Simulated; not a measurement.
Spin states of W(O)F4, started from a rough parent molecule geometry. Each multiplicity (1, 3) was relaxed separately from this start (or a copy with other small noise):

```xyz
6

W      0.1065    -0.0666     0.1131
O      1.2565    -0.6998     1.1296
F     -1.1374     0.6792    -1.0580
F      0.0347     1.6640     0.8019
F      1.0487    -0.3196    -1.4676
F     -1.3091    -1.2572     0.4811
```

Charge 0. Energies are electronic, without zero-point terms. Runs at multiplicity 5 are not shown (unconverged, doubtful or too high), so this orders the listed states alone. The multiplicity alone is fixed; the spatial state is the one that the search reached. The triplet first stopped at a saddle point and was relaxed again after a displacement along its imaginary mode.

**Question.** Which multiplicity is lowest with PBE0/def2-TZVP with def2 ECPs (unrestricted), and by how much?

**Answer.** Singlet < triplet. The singlet lies lowest; the triplet follows 67.4 kcal/mol above it. The singlet reached from this start is a C3v local minimum, not the known square-pyramidal (C4v) structure of gas-phase WOF4, so the gap holds only between the two structures listed here.

```json
[
 {"state": "singlet", "ΔE (kcal/mol)": "0.0", "<S²>": "0.00", "point group": "C3v", "bonding": "same bonds, trigonal bipyramidal, trans F/O", "Hessian": "minimum"},
 {"state": "triplet", "ΔE (kcal/mol)": "67.4", "<S²>": "2.01", "point group": "C2v", "bonding": "same bonds, distorted trigonal bipyramidal, trans F/F", "Hessian": "minimum"}
]
```

- singlet: distances W1–O2 1.697 Å, W1–F3 1.918 Å, W1–F4 1.825 Å, W1–F5 1.825 Å, W1–F6 1.825 Å; angles at W1 85, 85, 86, 94, 95, 95, 119, 119, 119, 180°.
- triplet: distances W1–O2 1.886 Å, W1–F3 1.826 Å, W1–F4 1.886 Å, W1–F5 1.826 Å, W1–F6 1.886 Å; angles at W1 85, 85, 92, 92, 92, 92, 113, 113, 133, 169°.

Spin–orbit coupling is left out, which matters for heavy atoms.
